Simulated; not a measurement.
Reactions of CH$_{5}$BClFSi (`BC[SiH](F)Cl`).

Computed with an electronic-structure code on PBE0-D4/def2-TZVP structures; ΔE is electronic, products minus reactants. CBS: MP2 limit from def2 TZ/QZ plus the TZ coupled-cluster correction, frozen cores. This one scheme is used for every species. Each species was taken in one conformer, which may not be the lowest.

```tsv
reaction	CCSD(T)/CBS(def2) (kJ/mol)
`BC[SiH](F)Cl` + `[NH2][AlH2]` → `B[NH][AlH2]` + `C[SiH](F)Cl`	?
`BC[SiH](F)Cl` + `C=C[SiH2]N` → `BN[SiH2]C=C` + `C[SiH](F)Cl`	-128
`BC[SiH](F)Cl` + `B1[SiH2]S1` → `B[SiH]1BS1` + `C[SiH](F)Cl`	?
`BC[SiH](F)Cl` + silanol → `F[SiH](Cl)O[SiH3]` + `BC`	-113
`BC[SiH](F)Cl` + BH₃ → `B[SiH](F)Cl` + `BC`	44
`BC[SiH](F)Cl` + `CNBN` → `BNBNC` + `C[SiH](F)Cl`	-107
`BC[SiH](F)Cl` + ethylene → `C=CC[SiH](F)Cl` + BH₃	57
`BC[SiH](F)Cl` + `N=C=O` → `O=C=N[SiH](F)Cl` + `BC`	?
`BC[SiH](F)Cl` + acetylene → `C#CC[SiH](F)Cl` + BH₃	50
`BC[SiH](F)Cl` + `Cl[SiH]1N[SiH2]1` → `BN1[SiH2][SiH]1Cl` + `C[SiH](F)Cl`	-101
```

Fill in the missing values. (An estimate is asked.)

The calculation gave: `BC[SiH](F)Cl` + `[NH2][AlH2]` → `B[NH][AlH2]` + `C[SiH](F)Cl`: -112.1 kJ/mol; `BC[SiH](F)Cl` + `B1[SiH2]S1` → `B[SiH]1BS1` + `C[SiH](F)Cl`: +17.8 kJ/mol; `BC[SiH](F)Cl` + `N=C=O` → `O=C=N[SiH](F)Cl` + `BC`: -77.6 kJ/mol.

Largest T1 diagnostic: 0.020, for `B[SiH]1BS1`.

Wall-clock times of runs on species here (4 to 13 atoms): PBE0-D4/def2-TZVP relaxation (23 runs), 2 to 85 s each on 2 to 4 threads, plus one NVIDIA H100 GPU for one of the runs; PBE0-D4/def2-TZVP vibrational analysis (21 runs), 3.5 s to 5.3 min each on 2 to 4 threads. They ran on various AMD EPYC, Arm Neoverse and Intel Xeon processors (where recorded). Some hosts and some GPUs were shared with other jobs. The program was a development build.
